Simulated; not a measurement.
The numbers below are computed, except where a source is named.
All-electron atom: Tb4+ in [Kr] 4d10 4f7 5s1 5p6 6p1 (not the ground configuration). Code: a radial shooting solver on a logarithmic mesh with Libxc functionals. Model: scalar-relativistic Kohn-Sham, PBEsol, spin-unpolarised, spherical densities, finite nucleus; Fermi nuclear charge, rms radius 5.06 fm.

Local quantities along the radius. ELF = 1/(1 + alpha^2) is the electron localisation function; alpha = (tau - tau_W)/tau_unif compares the Pauli kinetic energy density with that of the uniform gas. tau is taken from the large components.

```
   r/bohr * ELF (the largest magnitude, 0.999, reaches the edge; | marks zero)
 0.001641 |                                                      *
 0.002206 |                                                      *
  0.00299 |                                                      *
 0.004019 |                                                      *
 0.005447 |                                                      *
 0.007324 |                                                      *
 0.009926 |                                                     *
  0.01334 |                                                   *
  0.01809 |                                          *
  0.02432 |                        *
  0.03295 |                 *
  0.04431 |                            *
  0.06005 |                                       *
  0.08073 |                                    *
   0.1094 |                   *
   0.1471 |                         *
   0.1994 |                                        *
    0.268 |                            *
   0.3633 |             *
   0.4884 |                                    *
   0.6619 |                                   *
   0.8899 |                 *
    1.206 |                       *
    1.622 |                              *
    2.198 |    *
    2.955 |  *
    4.004 |         *
    5.384 | *
    7.296 *
```

On this mesh the ELF has minima near r = 0.033, 0.13, 0.36, 1.0, 2.5 bohr, which separate the shells, and maxima near 0.069 (0.74), 0.20 (0.74), 0.57 (0.73), 1.6 (0.57), 4.0 (0.18).

Time and hardware: the calculation behind this took 0.16 s (wall time) on one thread (processor not recorded).
